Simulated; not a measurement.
Geometry (Å), basis STO-3G:
```xyz
2

Ga     0.00000     0.00000    -0.38781
F      0.00000     0.00000     1.33579
```

Output of a run of the program:

```
WARN dft: RAYON_NUM_THREADS=1 ignored (pool sized by the plan → 1); use --threads N
Functional definition: HF
integrals: 0.00 GiB planned
292 factors; integrals over basis functions are off by at most 6.3e-8 eV
mean field: 0.06 GiB planned
mean field evaluation 1: about -54381.8057 eV, gradient 2.5e1 eV
mean field evaluation 2: about -54381.8510 eV, gradient 2.5e1 eV
mean field evaluation 4: about -54389.4910 eV, gradient 3.3e0 eV
mean field evaluation 8: about -54389.8936 eV, gradient 7.0e-2 eV
mean field evaluation 16: about -54389.5226 eV, gradient 2.1e0 eV
mean field evaluation 32: about -54389.7219 eV, gradient 3.4e-2 eV
mean field evaluation 64: about -54389.2112 eV, gradient 5.7e0 eV
mean field evaluation 96: about -54389.7265 eV, gradient 1.3e-3 eV
mean field -54389.88946175 eV, -1998.7915709281 hartree, gradient 2.0e-6 eV, S^2 0.751902; 13 other end points of the search recorded, 0 dependent functions left out
determinant -54389.88946175 eV, -1998.7915709281 hartree, with singles and doubles -54391.44478242 eV, -1998.8487279086 hartree
determinant -54389.56033064 eV, -1998.7794755830 hartree, with singles and doubles -54391.23717202 eV, -1998.8410983669 hartree
determinant -54389.88946175 eV, -1998.7915709281 hartree, with singles and doubles -54391.44434531 eV, -1998.8487118450 hartree
determinant -54389.56033064 eV, -1998.7794755830 hartree, with singles and doubles -54391.23602545 eV, -1998.8410562314 hartree
mean field evaluation 128: about -54389.8818 eV, gradient 2.0e-1 eV
15 core orbitals not correlated, not the lowest: weight in the atoms' cores, before any rotation towards them, 0.021 or more for the frozen orbitals, at most 0.971 for the correlated occupied ones
reference -54389.88175668 eV, -1998.7912877718 hartree; 5, 4 occupied and 3, 4 virtual orbitals, 292 factors
configuration interaction: 0.02 GiB planned
state -54391.14658655 eV, -1998.8377694123 hartree
Total energy: -54391.14658655 eV, -1998.8377694123 hartree
```

Q: Write an input that produces this run.

A: Several could match; the one computed here: 
Input:
```yaml
crystal:
  periodic: [false, false, false]
  atoms:
    - {symbol: Ga, position_ang: [-0.00000000, -0.00000000, -0.38781025]}
    - {symbol: F, position_ang: [0.00000000, 0.00000000, 1.33579087]}
basis:
  gaussian:
    orbitals: STO-3G
total_charge: 1
magnetization: {spin_polarized: true, initial_magnetization: 1}
correlation: {method: fci, electrons: outside_noble_gas}
```
